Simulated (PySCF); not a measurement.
## Unknowns

PySCF 2.14 calculation with B3LYP/pcJ-1 coupling constants (spin–dipole term left out of most H,H and C,H couplings), NMR shieldings at PBE0/pcSseg-1/GIAO and PBE0-D3(BJ)/def2-SVP structure; a single conformation, gas phase, averaged over atoms made equivalent by symmetry, fast rotation or ring inversion, no relativistic terms.

References, each an isolated molecule treated in the same way: TMS for $^{1}$H, $^{13}$C. Multiplet labels drop J under 1 Hz and among equivalent protons, and merge close values. Unscaled 3J(H,H) run several per cent high. Splittings of carbon signals by F and P are missing where no couplings were computed. Where no couplings were computed, multiplicities follow the n + 1 count of equivalent neighbours, and m marks all less simple cases (inequivalent or close neighbours, rings, F or P nearby). Shifts are as computed. Against solution values, carbons near 30 ppm lie about +2 ppm off and those near 130 ppm about +5 ppm. Of 1211 compounds with measured shifts, 218 miss one by over three times the rms of a fit or turn the order of signals round; such compounds aren't used in these exercises. OH and NH positions are gas-phase values without hydrogen bonding to other molecules.

**Question.** C3H7NO. $^{1}$H NMR (600 MHz, computed): δ 7.69 (sext, J = 1.9 Hz, 1H), 4.24 (qd, J = 3.4, 1.5 Hz, 2H), 3.86 (br s, 1H), 3.50 (td, J = 3.4, 2.1 Hz, 3H). $^{13}$C{$^{1}$H} NMR (computed): δ 171.5, 66.4, 48.0. Identify the compound.

**Answer.** `C(/C=N/C)O`. Rings plus π bonds: 1 (no ring in the answer). 3 carbon signals for 3 carbons: no two carbons are equivalent. Carbon types of the structure: 1 × CH, 1 × CH2, 1 × CH3, leaving 1 H on heteroatoms. δC 171.5: C=N carbon. δC 66.4: sp3 CH2 bonded to O; deshielded by the electronegative neighbour. δH 4.24: hydrogen on an sp3 CH2 bonded to O; its carbon carries O, an electronegative neighbour. δH 3.50: hydrogen on a methyl carbon bonded to N; its carbon carries N, hence the downfield position.

The data come from this structure; uniqueness wasn't tested.

**Question.** C6H12O2. $^{1}$H NMR (500 MHz, computed): δ 4.42 (br s, 1H), 2.18 (s, 2H), 2.16 (s, 3H), 1.08 (s, 6H). $^{13}$C{$^{1}$H} NMR (computed): δ 219.9 (C), 68.4 (C), 53.9 (CH2), 33.7 (CH3), 30.2 (CH3). What is it?

**Answer.** diacetone alcohol (SMILES CC(=O)CC(C)(C)O). Rings plus π bonds: 1 (no ring in the answer). 5 carbon signals for 6 carbons: some carbons are equivalent by symmetry or fast rotation. Carbon types of the structure: 2 × C, 1 × CH2, 3 × CH3, leaving 1 H on heteroatoms. δC 219.9: ketone carbonyl carbon; the double bond to the heteroatom, with no lone-pair donor beside it, deshields it most. δC 68.4: fully substituted sp3 carbon bonded to O; deshielded by the electronegative neighbour. δC 53.9: sp3 CH2 α to a carbonyl; the adjacent C=O deshields it moderately. δC 33.7: methyl carbon α to a carbonyl; α to the electron-withdrawing carbonyl group.

The data come from this structure; uniqueness wasn't tested.

**Question.** C7H8FNSi. $^{1}$H NMR (400 MHz, computed): δ 9.21 (s, 1H), 7.64 (m, 1H), 7.36 (d, 1H), 7.27 (m, 1H), 7.14 (m, 1H), 5.34 (s, 3H). $^{13}$C{$^{1}$H} NMR (computed): δ 177.1, 170.4, 141.9, 136.2, 134.0, 123.9, 118.2. Give a structure.

**Answer.** `C(/c1cccc(F)c1)=N/[SiH3]`. Rings plus π bonds: 5 (1 ring in the answer). 7 carbon signals for 7 carbons: no two carbons are equivalent. Carbon types of the structure: 2 × C, 5 × CH, leaving 3 H on heteroatoms. δC 177.1: C=N carbon. δC 170.4: aromatic carbon bearing fluorine; σ withdrawal by the attached heteroatom moves it downfield of the ring CH carbons. δC 136.2, 134.0, 123.9, 118.2: aromatic CH. δH 9.21: hydrogen on a C=N carbon.

This is the structure that produced the data.

Wall-clock times: B3LYP/pcJ-1 indirect spin-spin coupling (12 atoms), 17 s; PBE0/pcSseg-1 NMR shielding (3 runs, 12 to 20 atoms), 8.6 s to 2 min each. They ran on one thread of AMD EPYC (where recorded). This isn't a like-for-like benchmark. Some hosts were shared, so the times are rough.
